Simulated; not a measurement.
Species: CH₂Br₂, SMILES `BrCBr` (charge 0, multiplicity 1), formula CH2Br2.

**Question.** How many basis functions does frozen-core CCSD(T)/cc-pVTZ // ωB97X-D3(BJ)/def2-TZVP run with an electronic-structure code use, how many core orbitals are frozen, and how many electrons are correlated?

**Answer.** 144 basis functions and 19 frozen orbitals, which leaves 40 correlated electrons (filled d shells below the valence shell are correlated). Core time is of the order of minutes.
